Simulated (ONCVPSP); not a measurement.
**Logarithmic derivatives: Cl, ONCV**

```
Element                 : Cl
Generator               : ONCVPSP 4.0.1
Type                    : optimised norm-conserving Vanderbilt (ONCV)
Functional              : Wu-Cohen
Relativity              : scalar-relativistic
Frozen core             : [Ne]
Valence charge          : 7
Reference configuration : 3s1.75 3p5.25
Partial waves           : 3s: rc 1.10 bohr, ncon 3, nbas 6, qcut 7.5 1/bohr, 2 projectors, debl 0.5 Ha; 3p: rc 1.50 bohr, ncon 4, nbas 9, qcut 5.3 1/bohr, 2 projectors, debl 3.2 Ha; d scattering state at 0.11 Ha: rc 1.65 bohr, ncon 3, nbas 6, qcut 6.3 1/bohr, 2 projectors, debl 2.2 Ha
Local potential         : polynomial inside 0.90 bohr (lpopt 5, dvloc0 0 Ha)
Core correction         : none
```

In the s channel the program set the typed energies aside and used -0.764, 0.250 Ha.

The phase is arctan(r·R′/R) of the radial function R(r), unwrapped; energies in Ha, scanned from -2 to 5 Ha. A pole is an energy at which the radial function vanishes at the test radius. The pseudo phase is shifted by a multiple of π to meet the all-electron one at the reference energy, and phase errors are pseudo minus all-electron; the curves can meet again beyond the range given. Levels narrower than the energy grid can be missing from the lists of poles.

| channel | radius (bohr) | reference energy (Ha) | poles, all-electron | poles, pseudo | unbroken range about the reference energy with phases within 0.05 rad | phase error 1 Ha above the reference energy (rad) |
| --- | --- | --- | --- | --- | --- | --- |
| s | 1.12 | -0.76 | none | none | the whole range | -0.000 |
| p | 1.53 | -0.32 | 2.06 | 2.06 | the whole range | -0.000 |
| d | 1.67 | 0.11 | 2.00 | 2.00 | below 3.8 | -0.000 |

Note: ghosts flagged at negative energy: s at -222.5 eV; no localised positive-energy state flagged. A true bound ghost makes a file unfit for plane-wave use.

Phases in the p channel:

| E (Ha) | all-electron | pseudo |
| --- | --- | --- |
| -1.98 | 0.838 | 0.836 |
| -1.80 | 0.748 | 0.746 |
| -1.62 | 0.633 | 0.631 |
| -1.44 | 0.485 | 0.484 |
| -1.26 | 0.297 | 0.296 |
| -1.08 | 0.069 | 0.068 |
| -0.90 | -0.186 | -0.187 |
| -0.72 | -0.438 | -0.439 |
| -0.54 | -0.660 | -0.660 |
| -0.36 | -0.841 | -0.841 |
| -0.18 | -0.983 | -0.983 |
| 0.00 | -1.094 | -1.094 |
| 0.18 | -1.182 | -1.182 |
| 0.36 | -1.252 | -1.252 |
| 0.54 | -1.309 | -1.309 |
| 0.72 | -1.357 | -1.357 |
| 0.90 | -1.398 | -1.398 |
| 1.08 | -1.433 | -1.433 |
| 1.26 | -1.464 | -1.464 |
| 1.44 | -1.491 | -1.491 |
| 1.62 | -1.516 | -1.516 |
| 1.80 | -1.539 | -1.540 |
| 1.98 | -1.561 | -1.561 |
| 2.16 | -1.581 | -1.581 |
| 2.34 | -1.601 | -1.601 |
| 2.52 | -1.620 | -1.620 |
| 2.70 | -1.639 | -1.639 |
| 2.88 | -1.659 | -1.659 |
| 3.06 | -1.678 | -1.678 |
| 3.24 | -1.698 | -1.698 |
| 3.42 | -1.720 | -1.720 |
| 3.60 | -1.742 | -1.743 |
| 3.78 | -1.767 | -1.768 |
| 3.96 | -1.795 | -1.796 |
| 4.14 | -1.826 | -1.827 |
| 4.32 | -1.861 | -1.864 |
| 4.50 | -1.903 | -1.908 |
| 4.68 | -1.954 | -1.961 |
| 4.86 | -2.016 | -2.028 |

Run time: the ONCVPSP run behind this needed 2.6 s (wall time) on one thread (processor not recorded).
